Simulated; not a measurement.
```yaml
crystal:
  periodic: [false, false, false]
  atoms:
    - {symbol: C, position_ang: [-0.776055, -0.305345, 0.860509]}
    - {symbol: C, position_ang: [0.504113, 0.030069, 0.115147]}
    - {symbol: C, position_ang: [1.252438, -1.226778, -0.290110]}
    - {symbol: O, position_ang: [0.264584, 0.765984, -1.060678]}
    - {symbol: Cd, position_ang: [-1.053275, 2.213420, -1.093618]}
    - {symbol: F, position_ang: [-2.318673, 3.661306, -1.277266]}
    - {symbol: H, position_ang: [-0.580430, -0.904131, 1.753679]}
    - {symbol: H, position_ang: [-1.454711, -0.866495, 0.211385]}
    - {symbol: H, position_ang: [-1.287721, 0.607414, 1.194698]}
    - {symbol: H, position_ang: [1.151542, 0.611269, 0.792688]}
    - {symbol: H, position_ang: [0.625810, -1.843630, -0.939383]}
    - {symbol: H, position_ang: [1.535149, -1.814794, 0.586851]}
    - {symbol: H, position_ang: [2.157528, -0.962989, -0.838902]}
basis:
  gaussian: {orbitals: "6-311G**"}
hamiltonian: {xc: {name: RPBE}, dispersion: d3bjatm}
accuracy: high
```

```sh
$ dft run in.yaml --threads 4 --pin off --events-out ev --progress --plain --max-ram 11315MiB
```

Problem. How does the program answer? (An estimate is asked.)

Solution. Computed: The input was rejected before any iteration.
```
Error: <dir> can't be read: No such file or directory (os error 2)
```
